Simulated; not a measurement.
Reaction (isomerisation): `C#C[CH](O)[GeH3]` → `C=[C]([GeH3])C=O`

Computed with an electronic-structure code on PBE0-D4/def2-TZVP structures; ΔE is electronic, products minus reactants. CCSD(T)/CBS adds triple-zeta CCSD(T) − MP2 to the extrapolated MP2 energy (def2 sets, frozen cores). DFT in def2-TZVPP. For Ge outer-core shells are correlated without core-valence functions, which leaves a few kJ/mol of doubt a bond. Scalar relativity is left out up to krypton. Each species was taken in one conformer, which may not be the lowest.

```
           species  PBE0-D4 energy (Eh)
`C#C[CH](O)[GeH3]`          -2269.65306
`C=[C]([GeH3])C=O`          -2269.70647
```

Problem. Work out ΔE.

Solution. ΔE = (-2269.70647) − (-2269.65306) = -0.05341 Eh = -33.5 kcal/mol. CCSD(T)/CBS gives -31.0 kcal/mol.

Largest T1 diagnostic among the species: 0.014.

In def2-TZVPP, CCSD(T) changes the Hartree–Fock value by +2.7 kcal/mol (the triples alone add −0.5 kcal/mol) and MP2 changes it by +5.0 kcal/mol.

Wall-clock times of runs on species here: CCSD(T)/def2-TZVPP single point (2 runs), 2.4 to 4.1 min each. They ran on 4 threads of Arm Neoverse V1 or Intel Xeon Platinum 8488C. Shared hosts; development build.
